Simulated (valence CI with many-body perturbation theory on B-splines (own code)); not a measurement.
**A CI+MBPT run for Ts¹¹¹⁺**

Calculated by valence CI with perturbative core correlation (CI+MBPT): four valence electrons over a frozen Dirac-Fock core [He], radial functions for each j: 11 s, 11 p, 9 d, 7 f, 5 g, 2 h, 1 i, with the one-electron correlation potential Σ1 (screened to all orders), the two-electron term Σ2, the three-electron term Σ3, Breit, model QED; selected single and double excitations, second order for the rest (own B-spline code, finite nucleus).

Command, and the settings that its task file holds:

```sh
python run_cv.py task.json out
```

```
atom Ts  Z=117  mass_number=294  rms_radius_fm=6.1289
core [He]
valence 2s2 2p2
avg = 1
basis = L
breit = 1
cap = 40000
capref = 1200
cscale = 1
de = 0.0
dress = 0
eps = 2e-08
h = 0.27
hh = 1
l2 = 3
lcore = 6
maxit = 60
n2 = 5
natural = 1
nlev = 60
nno = [7, 7, 6, 5, 4, 2, 1]
nroot = 26
nsp = [4, 4, 3, 2, 1, 0, 0]
pt2 = 1
qed = 1
rpa = 1
s1 = 1
s2 = 1
s3 = 1
screen = 1
tol = 2e-05
```

**Question.** Roughly how long does this run take on one core of Arm Neoverse V2, and how much memory?

**Answer.** 2.4 min on 1 thread of Arm Neoverse V2, with other jobs on the host, peak memory 0.99 GiB.

Log. The first blocks belong to the next ion, which gives the ionisation energy. Fields: 2J, parity (1 odd), roots, reference size, generating configurations, candidates as configurations/state functions, variational space P, stored matrix elements, Davidson steps; e2 is the range of second-order energies in hartree. The first line gives the box (bohr), its intervals, the orbitals and the steps of their self-consistent field. Window is the range of levels sought, series limit the energy at which the first omitted orbital would enter, core excitation an estimate of the first excitation out of the core, left out the lowest levels not solved, and shifts from estimates the range by which levels moved from their first estimate, all in cm⁻¹.

```
rmax 0.8 intervals 51 orbitals 81 references ['2s2 2p2', '2s 2p3'] scf 2 t 0.4
2J=1 par=1 roots 2 ref 46 generators 2 cand 2890/4146 P 1825/2780 nnz 1.6e+06 it 4
2J=1 par=1 roots 2 ref 46 generators 2 cand 1102/1412 P 2033/3104 nnz 2e+06 it 4
   second order: generators 2 cand 894/1088 e2 -0.00000 -0.00000
2J=1 par=0 roots 2 ref 44 generators 2 cand 2868/4160 P 1953/2956 nnz 1.7e+06 it 4
2J=1 par=0 roots 2 ref 44 generators 2 cand 951/1248 P 2175/3298 nnz 2.1e+06 it 3
   second order: generators 2 cand 729/906 e2 -0.00000 -0.00000
reference levels 694, estimated 456, window 395345612 1/cm; series limit 424053987, core excitation 1403034465
2J=0 par=0 roots 9 ref 38 generators 9 cand 12412/16995 P 5587/7999 nnz 3.5e+06 it 5
2J=0 par=0 roots 9 ref 38 generators 9 cand 8611/11534 P 9644/14222 nnz 1e+07 it 5
   second order: generators 15 cand 12955/18590 e2 -0.00001 -0.00000
2J=2 par=0 roots 16 ref 84 generators 14 cand 28775/86969 P 2923/7999 nnz 4.6e+06 it 5
2J=2 par=0 roots 16 ref 84 generators 14 cand 27276/82694 P 12396/40000 nnz 6.9e+07 it 5
   second order: generators 18 cand 23940/79729 e2 -0.00021 -0.00007
2J=4 par=0 roots 17 ref 98 generators 15 cand 36087/156581 P 2738/7999 nnz 4.8e+06 it 5
2J=4 par=0 roots 17 ref 98 generators 15 cand 34715/152318 P 10242/39994 nnz 7.2e+07 it 5
   second order: generators 19 cand 32736/172150 e2 -0.00139 -0.00040
2J=4 par=1 roots 17 ref 89 generators 14 cand 36007/156453 P 2654/8000 nnz 5e+06 it 5
2J=4 par=1 roots 17 ref 89 generators 14 cand 34699/152182 P 9881/39998 nnz 7.3e+07 it 5
   second order: generators 17 cand 31655/158138 e2 -0.00135 -0.00037
2J=2 par=1 roots 18 ref 79 generators 15 cand 28813/87115 P 3050/8000 nnz 4.7e+06 it 5
2J=2 par=1 roots 18 ref 79 generators 15 cand 27263/82833 P 12659/39999 nnz 7e+07 it 5
   second order: generators 20 cand 25525/84137 e2 -0.00028 -0.00007
2J=6 par=1 roots 7 ref 67 generators 7 cand 25648/130671 P 2694/7999 nnz 4.6e+06 it 5
2J=6 par=1 roots 7 ref 67 generators 7 cand 24254/126168 P 9050/40000 nnz 8.6e+07 it 5
   second order: generators 10 cand 23536/149055 e2 -0.00032 -0.00017
2J=0 par=1 roots 7 ref 30 generators 7 cand 12326/16864 P 5569/8000 nnz 3.5e+06 it 5
2J=0 par=1 roots 7 ref 30 generators 8 cand 9895/13190 P 9537/14057 nnz 1e+07 it 5
   second order: generators 10 cand 9295/13505 e2 -0.00001 -0.00000
2J=6 par=0 roots 6 ref 74 generators 6 cand 24141/125177 P 2587/7998 nnz 4.4e+06 it 5
...
2J=8 par=1 roots 2 ref 39 generators 2 cand 7993/42617 P 3338/16801 nnz 3.4e+07 it 5
   second order: generators 3 cand 10684/66309 e2 -0.00002 -0.00001
2J=10 par=1 roots 1 ref 17 generators 1 cand 4653/25538 P 1737/7999 nnz 1.2e+07 it 5
2J=10 par=1 roots 1 ref 17 generators 1 cand 3870/20056 P 1955/9516 nnz 1.8e+07 it 4
   second order: generators 1 cand 3652/18539 e2 -0.00001 -0.00001
2J=10 par=0 roots 1 ref 21 generators 1 cand 4587/25253 P 1772/7955 nnz 1.2e+07 it 5
2J=10 par=0 roots 1 ref 21 generators 1 cand 3793/19819 P 1965/9355 nnz 1.8e+07 it 4
   second order: generators 2 cand 7386/49512 e2 -0.00001 -0.00001
left out: unestimated 385288356, estimated 420282654, shifts from estimates -64 to 278
operators 0.1
```

The Davidson iterations converged.

The last digits are not significant, and no measured levels were compared; by estimate large intervals hold to a few tenths of a per cent, small ones and those within an open d or f shell to about a per cent. Among the levels kept, up to 300 cm⁻¹ of a level comes from second order outside the variational space, and about a tenth of that is noise between levels of different J, which matters for small intervals. The start configuration was taken from a lighter ion of the sequence.

```
Valence energy                            : -8992.022 hartree
Ionisation energy                         : 59798 eV
Reference configurations for the orbitals : 2s2 2p2, 2s 2p3
Radial orbitals                           : 81
Box radius                                : 0.7526 bohr
Largest variational space                 : 40000
Lowest levels                             : (2s^2 2p1/2^2) J=0 0, (2s^2 2p1/2 2p3/2) J=1 14487, (2s^2 2p1/2 2p3/2) J=2 14493, (2s 2p1/2^2 2p3/2) J=2 14951, (2s 2p1/2^2 2p3/2) J=1 15132, (2s^2 2p3/2^2) J=2 29157, (2s^2 2p3/2^2) J=0 29287, (2s 2p1/2 2p3/2^2) J=2 [a] 29441, (2s 2p1/2 2p3/2^2) J=3 29470, (2s 2p1/2 2p3/2^2) J=0 29653, (2s 2p1/2 2p3/2^2) J=2 [b] 29683, (2s 2p1/2 2p3/2^2) J=1 [a] 29688, (2s 2p1/2 2p3/2^2) J=1 [b] 29690, (2p1/2^2 2p3/2^2) J=2 30185 eV
```

Levels are named by their leading jj configuration (3d3/2^4 stands for four electrons in 3d with j = 3/2), which in mixed levels can hold well under half, so a name can repeat and another be missing. Letters in brackets count levels of one name in rising energy.
